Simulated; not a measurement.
Relaxation of a periodic cell of 17 atoms, Si16F (host Si, host structure diamond, interstitial F), cell charge -1, to a largest force component of 0.08 eV/Å in at most 25 steps.

Theory: DFT PBEsol, scalar-relativistic, plane waves, PAW. Settings: accuracy low, PAW set soft_1, cutoff 420 eV, k mesh 2x2x2, fermi-dirac smearing 0.05 eV, no spin polarisation.

```xyz
17
Lattice="0.0000 5.4300 5.4300 5.4300 0.0000 5.4300 5.4300 5.4300 0.0000" Properties=species:S:1:pos:R:3:forces:R:3
Si 0.000 0.000 0.000 0.04 -0.16 -0.03
Si 1.357 1.357 1.357 0.01 -0.05 0.09
Si 2.715 2.715 0.000 0.11 -0.04 0.01
Si 4.072 4.072 1.357 0.16 -0.14 -0.17
Si 2.715 0.000 2.715 0.04 0.01 -0.05
Si 4.072 1.357 4.072 -0.09 -0.06 -0.01
Si 5.430 2.715 2.715 0.00 -0.03 -0.10
Si 6.787 4.072 4.072 0.05 0.08 -0.04
Si 0.000 2.715 2.715 0.00 0.04 0.23
Si 1.357 4.072 4.072 -0.21 -0.23 0.20
Si 2.715 5.430 2.715 -0.01 0.00 0.02
Si 4.072 6.787 4.072 0.21 0.19 0.16
Si 2.715 2.715 5.430 -0.21 0.05 0.00
Si 4.072 4.072 6.787 -0.04 0.00 0.06
Si 5.430 5.430 5.430 -0.04 0.16 0.03
Si 6.787 6.787 6.787 -0.16 0.18 -0.20
F 5.368 2.707 5.511 0.15 0.02 -0.20
```

**Question.** Where does it end, and by what steps?

**Answer.** The run converged. Limits of this set-up: PAW files made for another functional, a small cell, in which the defect meets its images, a typed lattice constant that wasn't relaxed here, low accuracy level, charged cell in a uniform background, uncorrected. After 2 steps the energy has fallen by 0.029 eV; F17 moved furthest, 0.06 Å.

```json
{"step": "0", "energy less start (eV)": "0.0000", "largest force component (eV/Å)": "0.232", "accepted": "yes"}
{"step": "1", "energy less start (eV)": "-0.0261", "largest force component (eV/Å)": "0.088", "accepted": "yes"}
{"step": "2", "energy less start (eV)": "-0.0294", "largest force component (eV/Å)": "0.037", "accepted": "yes"}
```

```xyz
17
Lattice="0.0000 5.4300 5.4300 5.4300 0.0000 5.4300 5.4300 5.4300 0.0000" Properties=species:S:1:pos:R:3
Si -0.007 -0.010 0.007
Si 1.355 1.357 1.362
Si 2.716 2.719 0.004
Si 4.077 4.061 1.355
Si 2.728 -0.002 2.698
Si 4.065 1.353 4.073
Si 5.427 2.718 2.717
Si 6.799 4.087 4.062
Si -0.003 2.711 2.736
Si 1.338 4.059 4.094
Si 2.708 5.430 2.724
Si 4.078 6.800 4.094
Si 2.696 2.710 5.433
Si 4.083 4.059 6.778
Si 5.432 5.440 5.430
Si 6.769 6.799 6.784
F 5.407 2.716 5.461
```

Whether the end is a true minimum wasn't checked by a vibrational analysis.

Run time: 22 s on 1 thread of Intel(R) Xeon(R) Platinum 8488C (Sapphire Rapids), with other jobs on the host, peak memory 0.57 GiB.
